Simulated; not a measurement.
Reactions of CH9NSSi2, SMILES `C[SiH](S)N[SiH3]`.

Computed with an electronic-structure code on PBE0-D4/def2-TZVP structures; ΔE is electronic, products minus reactants. CCSD(T)/CBS adds triple-zeta CCSD(T) − MP2 to the extrapolated MP2 energy (def2 sets, frozen cores). This one scheme is used for every species. DFT in def2-TZVPP. Elements past krypton have def2 core potentials. For Mg, Sn outer-core shells are correlated without core-valence functions, which leaves a few kJ/mol of doubt a bond. One conformer a species, not always the lowest. Close contacts that the SMILES don't draw, and that count in the energies: Al···S 2.52 Å in `C[SiH](S)[SiH2][AlH2]`.

```tsv
reaction	ωB97M-V (kcal/mol)	MP2/CBS(def2) (kcal/mol)	CCSD/CBS(def2) (kcal/mol)	B2PLYP (kcal/mol)	CCSD(T)/CBS(def2) (kcal/mol)
`C[SiH](S)N[SiH3]` + `[OH][Sn][F]` → `[F][Sn][O][SiH3]` + `C[SiH](N)S`	-13.0	-13.0	-13.6	-14.1	-12.9
`C[SiH](S)N[SiH3]` + `COB(O)O` → `COB(O)O[SiH3]` + `C[SiH](N)S`	-4.3	-4.2	-4.8	-5.3	-4.4
`C[SiH](S)N[SiH3]` + `C[CH2][Mg][CH3]` → `C[CH2][Mg][CH2]C` + `[SiH3]N[SiH2]S`	18.4	18.6	17.6	16.9	17.8
`C[SiH](S)N[SiH3]` + `N[SiH](Cl)Cl` → `[SiH3]N[SiH](Cl)Cl` + `C[SiH](N)S`	1.0	0.8	0.7	0.5	0.8
`C[SiH](S)N[SiH3]` + `[AlH2][SiH3]` → `C[SiH](S)[SiH2][AlH2]` + `N[SiH3]`	3.9	4.3	6.0	5.9	4.2
`C[SiH](S)N[SiH3]` + `N[Si](N)(O)O` → `N[Si](N)(O)O[SiH3]` + `C[SiH](N)S`	-11.4	-11.3	-12.1	-12.4	-11.6
`C[SiH](S)N[SiH3]` + H–F → `C[SiH](F)S` + `N[SiH3]`	-18.3	-15.9	-17.6	-20.0	-16.7
`C[SiH](S)N[SiH3]` + `CCCCS` → `CCCCSC` + `[SiH3]N[SiH2]S`	13.2	12.9	13.2	12.6	13.0
`C[SiH](S)N[SiH3]` + `NC(N)(F)F` → `NC(F)(F)N[SiH3]` + `C[SiH](N)S`	2.7	3.0	3.0	2.8	3.1
`C[SiH](S)N[SiH3]` + `[OH][Sn]([F])([F])[F]` → `[F][Sn]([F])([F])[O][SiH3]` + `C[SiH](N)S`	-8.9	-9.5	-10.5	-10.2	-9.8
```

Largest T1 diagnostic: 0.018, for `[OH][Sn][F]`.

Wall-clock times of runs on species here (2 to 18 atoms): PBE0-D4/def2-TZVPP single point (24 runs), 0.15 to 9.6 s each on 2 to 8 threads, plus one NVIDIA H100 GPU for 5 of the runs; PBE0-D4/def2-TZVP vibrational analysis (16 runs), 1.2 s to 4.7 min each on 2 to 8 threads, plus one NVIDIA H100 GPU for one of the runs. They ran on various AMD EPYC, Arm Neoverse and Intel Xeon processors (where recorded). Some hosts and some GPUs were shared with other jobs. The program was a development build.
